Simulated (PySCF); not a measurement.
Harmonic spectrum computed at PBE0 in the def2-SVPD basis family (core potentials from Rb on, PySCF, no spin–orbit coupling):

```
ω (cm⁻¹)  IR (km/mol, summed over degenerate members)  degeneracy
     112                                          4.2           2
     127                                         10.4           1
     345                                          192           2
     354                                          1.7           1
```

Q: Which molecule gave it? In each, all ligands are bound to the one heavy central atom.
A. SbS₃⁻ (singlet)
B. AtS₃⁻ (singlet)
C. TeS₃⁻ (doublet)
D. BiS₃⁻ (singlet)

A: B. It has C3v symmetry with At–S 2.439 Å (×3).

Run times: 4 timed runs behind this (inputs of 4 atoms) took 16 to 63 s of wall time each, on 2 to 4 threads of Arm Neoverse V2 (where recorded). Some hosts were shared, so the times are rough.
